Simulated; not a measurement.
Reactions of C3H8Te, SMILES `CCC[TeH]`.

Computed with an electronic-structure code on PBE0-D4/def2-TZVP structures; ΔE is electronic, products minus reactants. CCSD(T)/CBS adds triple-zeta CCSD(T) − MP2 to the extrapolated MP2 energy (def2 sets, frozen cores). This one scheme is used for every species. Double bonds are as drawn, so ΔE can hold a change between cis and trans. DFT in def2-TZVPP. Elements past krypton have def2 core potentials. For As, Se, Te outer-core shells are correlated without core-valence functions, which leaves a few kJ/mol of doubt a bond. Scalar relativity is left out up to krypton. One conformer a species, not always the lowest.

```json
{"reaction": "`CCC[TeH]` + `N[AsH2]` → `N[AsH][TeH]` + propane", "PBE0-D4 (kJ/mol)": "-111", "ωB97X-V (kJ/mol)": "-100", "B2PLYP (kJ/mol)": "-106"}
{"reaction": "`CCC[TeH]` + `[AlH2][CH2][SiH3]` → `[SiH3][CH2][AlH][TeH]` + propane", "PBE0-D4 (kJ/mol)": "-174", "ωB97X-V (kJ/mol)": "-166", "B2PLYP (kJ/mol)": "-167"}
{"reaction": "`CCC[TeH]` + `O=CO` → `CCCC(=O)O` + H₂Te", "PBE0-D4 (kJ/mol)": "-28", "ωB97X-V (kJ/mol)": "-33", "B2PLYP (kJ/mol)": "-23"}
{"reaction": "`CCC[TeH]` + `CCS` → `CCCSCC` + H₂Te", "PBE0-D4 (kJ/mol)": "2", "ωB97X-V (kJ/mol)": "0", "B2PLYP (kJ/mol)": "8"}
{"reaction": "`CCC[TeH]` + `N[SiH2][AlH2]` → `N[SiH2][AlH][TeH]` + propane", "PBE0-D4 (kJ/mol)": "-172", "ωB97X-V (kJ/mol)": "-161", "B2PLYP (kJ/mol)": "-166"}
{"reaction": "`CCC[TeH]` + `B1CS1` → `[TeH]B1CS1` + propane", "PBE0-D4 (kJ/mol)": "-104", "ωB97X-V (kJ/mol)": "-96", "B2PLYP (kJ/mol)": "-99"}
{"reaction": "`CCC[TeH]` + silanol → `O[SiH2][TeH]` + propane", "PBE0-D4 (kJ/mol)": "-110", "ωB97X-V (kJ/mol)": "-103", "B2PLYP (kJ/mol)": "-102"}
{"reaction": "`CCC[TeH]` + `Cl[SiH2]S[SiH2]Cl` → `C[SiH](Cl)S[SiH2]Cl` + `CC[TeH]`", "PBE0-D4 (kJ/mol)": "-56", "ωB97X-V (kJ/mol)": "-53", "B2PLYP (kJ/mol)": "-54"}
{"reaction": "`CCC[TeH]` + `C/N=C/[SeH]` → `C/N=C\\[Se]C` + `CC[TeH]`", "PBE0-D4 (kJ/mol)": "-7", "ωB97X-V (kJ/mol)": "-4", "B2PLYP (kJ/mol)": "-8"}
```

Q: Give the CCSD(T)/CBS values in the same order. (Estimate.)

A: the program gave: -99, -166, -21, 9, -163, -95, -99, -53, -8 kJ/mol.

Largest T1 diagnostic: 0.016, for `B1CS1`.

Wall-clock times of runs on species here (3 to 18 atoms): PBE0-D4/def2-TZVPP single point (22 runs), 0.25 to 8 s each on 2 to 4 threads, plus one NVIDIA H100 GPU for 3 of the runs; wB97X-V/def2-TZVPP single point (22 runs), 0.75 to 15 s each on 2 to 4 threads, plus one NVIDIA H100 GPU for 3 of the runs; CCSD(T)/def2-TZVPP single point (22 runs), 0.75 s to 4.1 min each on 2 to 4 threads, plus one NVIDIA H100 GPU for 4 of the runs; PBE0-D4/def2-TZVP vibrational analysis (13 runs), 1.5 s to 2.2 min each on 2 to 4 threads. They ran on various AMD EPYC, Arm Neoverse and Intel Xeon processors (where recorded). Some hosts and some GPUs were shared, and the program was a development build.
